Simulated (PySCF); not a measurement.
The vertical singlet excitations below were computed for one of the candidates. Method used: TDDFT PBE0/def2-SVPD, vertical, gas phase, core orbitals frozen in the response in PySCF. Geometries: GFN2-xTB, one conformer each.

```csv
state,E (eV),λ (nm),f
S1,7.83,158.3,0.0002
S2,8.16,151.9,0.0097
S3,8.19,151.3,0.0016
S4,8.97,138.3,0.018
S5,9.06,136.9,0.039
S6,9.14,135.7,0.011
```

Question: Which structure fits? All have the formula C5H7F2N.
A. `FCC1=C(F)CNC1`
B. `CC[C@H](C#N)C(F)F`
C. `C[C@@H](F)C[C@H](F)C#N`

Answer: B. Its S1, at 7.83 eV, is the highest among the candidates; the nearest of the others has S1 at 7.29 eV. S1 is HOMO-1→LUMO+1 (51%), HOMO→LUMO (21%), HOMO→LUMO+2 (8%). Löwdin shares by element: HOMO carbon 40% or more, nitrogen 26% (atoms not listed hold the other 35%); LUMO carbon 30% or more, nitrogen 15%, hydrogen 15% or more (atoms not listed hold the other 40%). At the same level the other candidates give, for their lowest levels:
- `FCC1=C(F)CNC1`: 5.71 eV (f 0.014); 6.23 eV (f 0.002); 6.62 eV (f 0.006); 6.81 eV (f 0.112); 6.90 eV (f 0.138); T1 4.31 eV; HOMO -6.93, LUMO 0.06 eV
- `C[C@@H](F)C[C@H](F)C#N`: 7.29 eV (f 0.001); 8.06 eV (f 0.005); 8.34 eV (f 0.006); 8.44 eV (f 0.001); 8.57 eV (f 0.003); T1 6.26 eV; HOMO -9.67, LUMO -0.39 eV

The values belong to the conformer `[CH3:1][CH2:2][C@H:3]([C:4]#[N:5])[CH:6]([F:7])[F:8]`: C1–C2–C3–C4 -66°, C2–C3–C6–F7 51°.
Triplets come from the Tamm–Dancoff approximation.

Timing: 3 timed runs behind this (TDDFT PBE0/def2-SVPD; inputs of 15 atoms) took 42 to 80 s of wall time each, on one thread of Arm Neoverse N1 or Intel Xeon at 2.7 GHz (where recorded). Some hosts were shared with other jobs, which can slow a run.
